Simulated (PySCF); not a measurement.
From one molecule to another.

First species: C8H10OSe.
Z-matrix (Å and degrees, PBE0-D3(BJ)/def2-SVP geometry), rows numbered from 1:
```
C 
O   1  1.3982
C   2  1.3502  1  118.67
C   3  1.3995  2  116.46  1   179.95
C   4  1.3889  3  120.77  2   179.98
C   5  1.4005  4  120.58  3     0.03
Se  6  1.9052  5  124.21  4  -179.89
C   7  1.9335  6  100.13  5    -1.41
C   6  1.3970  5  118.43  4     0.01
C   9  1.3937  6  121.32  5    -0.05
H   1  1.1049  2  111.95  3    61.05
H   1  1.0975  2  106.73  3   179.93
H   1  1.1049  2  111.96  3   -61.19
H   4  1.0918  3  118.31  2     0.01
H   5  1.0911  4  118.58  3  -179.92
H   8  1.0986  7  111.17  6   -61.34
H   8  1.0986  7  111.23  6    62.26
H   8  1.0984  7  105.81  6  -179.58
H   9  1.0936  6  119.95  5   179.92
H  10  1.0904  3  121.10  2     0.04
```

Second species: cis-1-chloro-2-fluoroethylene, C2H2ClF.
InChI=1S/C2H2ClF/c3-1-2-4/h1-2H/b2-1-

Levels: CAM-B3LYP/def2-SVPD for dipole moment, HOMO energy, LUMO energy, HOMO–LUMO gap, static isotropic polarisability and electronic spatial extent ⟨r²⟩ about the centre of nuclear charge; TDDFT CAM-B3LYP/def2-SVPD for lowest singlet excitation; TDA CAM-B3LYP/def2-SVPD for lowest triplet excitation (Tamm–Dancoff); ΔSCF CAM-B3LYP/def2-SVPD for vertical ionisation energy; PBE0-D3(BJ)/def2-SVP for rotational constant A and rotational constant C. Geometries: PBE0-D3(BJ)/def2-SVP. All species are isolated and taken at one optimised geometry, non-relativistic unless stated. Electronic properties by PySCF.

The conformers computed, where there is a choice (atom-mapped SMILES and torsion angles):
- `[CH3:1][O:2][c:3]1[cH:4][cH:5][c:6]([Se:7][CH3:8])[cH:9][cH:10]1`: C1–O2–C3–C4 180°, C5–C6–Se7–C8 -1°

Values for the first species:

| Property | Result |
| --- | --- |
| Dipole moment | 0.90 D |
| HOMO energy | -6.75 eV |
| LUMO energy | 0.65 eV |
| HOMO–LUMO gap | 7.40 eV |
| Lowest singlet excitation | 4.52 eV |
| Lowest triplet excitation (Tamm–Dancoff) | 3.65 eV |
| Static isotropic polarisability | 130.7 au |
| Vertical ionisation energy | 7.38 eV |
| Electronic spatial extent ⟨r²⟩ about the centre of nuclear charge | 2801 bohr² |
| Rotational constant A | 3.387 GHz |
| Rotational constant C | 0.362 GHz |

**Question.** Estimate the same properties for the second species, and the change in each.

**Answer.** 
```csv
property,first,second,second less first
dipole moment,0.90 D,2.18 D,+1.28 D
HOMO energy,-6.75 eV,-8.89 eV,-2.14 eV
LUMO energy,0.65 eV,0.94 eV,+0.29 eV
HOMO–LUMO gap,7.40 eV,9.83 eV,+2.43 eV
lowest singlet excitation,4.52 eV,6.44 eV,+1.92 eV
lowest triplet excitation (Tamm–Dancoff),3.65 eV,4.18 eV,+0.53 eV
static isotropic polarisability,130.7 au,40.5 au,-90.2 au
vertical ionisation energy,7.38 eV,10.02 eV,+2.64 eV
electronic spatial extent ⟨r²⟩ about the centre of nuclear charge,2801 bohr²,371 bohr²,-2430 bohr²
rotational constant A,3.387 GHz,16.709 GHz,+13.322 GHz
rotational constant C,0.362 GHz,3.035 GHz,+2.673 GHz
```

On the first: No computed singlet falls in the visible range (750 to 380 nm, 1.65 to 3.26 eV); S1 lies 1.26 eV above its blue end. The principal polarisabilities are 81.8, 123.1 and 187.2 au; their mean is the isotropic value. The calculation is non-relativistic and has no spin–orbit coupling, an omission that weighs most on selenium.

On the second: The principal polarisabilities are 29.3, 37.8 and 54.5 au; their mean is the isotropic value. The ΔSCF ionisation energy exceeds −ε(HOMO) by 1.13 eV with CAM-B3LYP.

Wall times with 6 to 20 atoms in the input: PBE0-D3(BJ)/def2-SVP geometry optimisation (2 runs), 17 s to 2.8 min each; TDDFT CAM-B3LYP/def2-SVPD (2 runs), 14 s to 5.2 min each. They ran on one thread (processor not recorded). Each time covers all that its run computed.
